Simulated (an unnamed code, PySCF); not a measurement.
Gas-phase reaction (SMILES): C=CB(C)C=C [bis(ethenyl)-methylborane] + O (H2O) → C=CB(O)C=C + C (CH4); water cleaves one B-C bond, a model of a ligand-exchange step.

Geometries: B3LYP-D3(BJ)/def2-TZVP minima from the unnamed code, one conformer each, not searched for the lowest. Cores are frozen in the correlated levels unless marked. No spin-orbit coupling. No relativistic terms. Basis-set limits of correlation are two-point, X^-3; Hartree-Fock from the larger set. Unstable Hartree-Fock reference: C=CB(C)C=C, C=CB(O)C=C. Thermal terms are rigid-rotor harmonic-oscillator values from B3LYP-D3(BJ) frequencies (unnamed code or PySCF) at 298.15 K and 1 atm. 1 Eh = 627.5095 kcal/mol.

| species | E, CCSD(T)/CBS(cc-pVTZ,cc-pVQZ) (unnamed code) (Eh) | E, PBE/def2-TZVPD (unnamed code) (Eh) | H - E (Eh) |
|---|---|---|---|
| C=CB(C)C=C | -220.43054 | -220.51920 | 0.13474 |
| O (H2O) | -76.37426 | -76.38111 | 0.02495 |
| C=CB(O)C=C | -256.39699 | -256.48646 | 0.11248 |
| C (CH4) | -40.45816 | -40.46301 | 0.04840 |

Problem. Work out ΔE and ΔH at 298.15 K at the first level, then ΔH at the second.

Solution. 
1. ΔE = [(-256.39699) + (-40.45816)] - [(-220.43054) + (-76.37426)] = -0.05035 Eh = -31.6 kcal/mol at CCSD(T)/CBS(cc-pVTZ,cc-pVQZ).
2. The terms H - E add up to 0.00119 Eh, so ΔH = (-0.05035 + (0.00119))×627.5095 = -30.8 kcal/mol.
3. At PBE/def2-TZVPD the same steps give ΔE = -30.8 and ΔH = -30.1 kcal/mol, a shift of +0.7 from the first level.
4. These values are not checked against measurement here, since the tables used lack a sound gas-phase enthalpy of formation for at least one species.
